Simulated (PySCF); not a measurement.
Correlation energy of Ne⁺ (neon, charge +1)

[He] 2s1 2p6, 2S determinant (an excited configuration). Calculation: PySCF 2.14, in dyall-av3z (15s9p3d2f, 71 functions); no relativity, point nucleus. Frozen: 1s2; 7 electrons correlated; the 14 highest virtual orbitals of each spin left out.

```
  level  correlation energy (mhartree)
   CCSD                        -311.64
    (T)                          -9.70
CCSD(T)                        -321.34
```

Diagnostics: T1 = 0.0069, D1 = 0.0204, largest double amplitude 0.055.

Cost of the coupled-cluster step: 5.5 s of wall time on 1 thread of Neoverse-V1 (shared host), for 7 correlated electrons.

Iterations:

```
CC2 = 0
CCSD nocc = (np.int64(4), np.int64(3)), nmo = (56, 56)
frozen orbitals [[0, 57, 58, 59, 60, 61, 62, 63, 64, 65, 66, 67, 68, 69, 70], [0, 57, 58, 59, 60, 61, 62, 63, 64, 65, 66, 67, 68, 69, 70]]
max_cycle = 100
direct = 0
conv_tol = 1e-08
conv_tol_normt = 1e-06
diis_space = 8
diis_start_cycle = 0
Init t2, MP2 energy = -0.284254301568986
Init E_corr(UCCSD) = -0.284254301569139
cycle = 1  E_corr(UCCSD) = -0.297984739248692  dE = -0.0137304377  norm(t1,t2) = 0.050925
cycle = 2  E_corr(UCCSD) = -0.305103521911151  dE = -0.00711878266  norm(t1,t2) = 0.0271003
cycle = 3  E_corr(UCCSD) = -0.311432198311554  dE = -0.0063286764  norm(t1,t2) = 0.0161046
cycle = 4  E_corr(UCCSD) = -0.311633888805209  dE = -0.000201690494  norm(t1,t2) = 0.00495335
cycle = 5  E_corr(UCCSD) = -0.3115167269613  dE = 0.000117161844  norm(t1,t2) = 0.00281555
cycle = 6  E_corr(UCCSD) = -0.311640582374272  dE = -0.000123855413  norm(t1,t2) = 0.000834582
cycle = 7  E_corr(UCCSD) = -0.311637782054826  dE = 2.80031945e-06  norm(t1,t2) = 0.000141876
cycle = 8  E_corr(UCCSD) = -0.311635481110182  dE = 2.30094464e-06  norm(t1,t2) = 5.47471e-05
cycle = 9  E_corr(UCCSD) = -0.311637408755949  dE = -1.92764577e-06  norm(t1,t2) = 1.15548e-05
cycle = 10  E_corr(UCCSD) = -0.311637171608333  dE = 2.37147617e-07  norm(t1,t2) = 2.28854e-06
cycle = 11  E_corr(UCCSD) = -0.311637134095269  dE = 3.75130637e-08  norm(t1,t2) = 4.6676e-07
cycle = 12  E_corr(UCCSD) = -0.3116371422615  dE = -8.16623152e-09  norm(t1,t2) = 1.31838e-07
UCCSD converged
E(UCCSD) = -127.0502345093974  E_corr = -0.3116371422615004
UCCSD(T) correction = -0.00970240410932927
```
